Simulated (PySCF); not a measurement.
Compound: SnClMe3, C3H9ClSn.
Bonds: Sn1–Cl2, Sn1–C3, Sn1–C7, Sn1–C11. Hydrogens: H4, H5, H6 on C3; H8, H9, H10 on C7; H12, H13, H14 on C11.

Theory: PBE0-D3(BJ)/def2-SVP geometry optimisation, gas phase, def2 core potentials past Kr in PySCF.

**Question.** Give the optimised bond lengths and angles.

**Answer.** 
```json
{"bond": "Sn1–Cl2", "length (Å)": "2.379"}
{"bond": "Sn1–C3, Sn1–C7, Sn1–C11", "length (Å)": "2.142"}
{"bond": "C3–H4 and 8 like bonds", "length (Å)": "1.099"}
```

Bonds in one row agree within 0.01 Å and their mean is given. A selection of angles:
```json
{"angle": "Cl2–Sn1–C3", "degrees": "105.7"}
{"angle": "C3–Sn1–C7", "degrees": "112.9"}
{"angle": "Sn1–C3–H4", "degrees": "109.5"}
{"angle": "H4–C3–H5", "degrees": "109.1"}
```

Sn1 (tin bonded to 3 C and Cl) is distorted tetrahedral (angles from 105.1° to 113.6°). All 3 C–Sn bonds measure 2.142 to 2.143 Å.

Point group: near C3v, missed by 0.14 Å at most; the miss may be what the optimiser left on a soft mode. No PBE0-D3(BJ)/def2-SVP frequencies stand behind this structure, so it isn't proved a minimum.

The PBE0-D3(BJ)/def2-SVP geometry optimisation behind this (14 atoms in its input) took 2 min on one thread of AMD EPYC, with a peak memory of 0.5 GiB. The host was shared with other jobs.
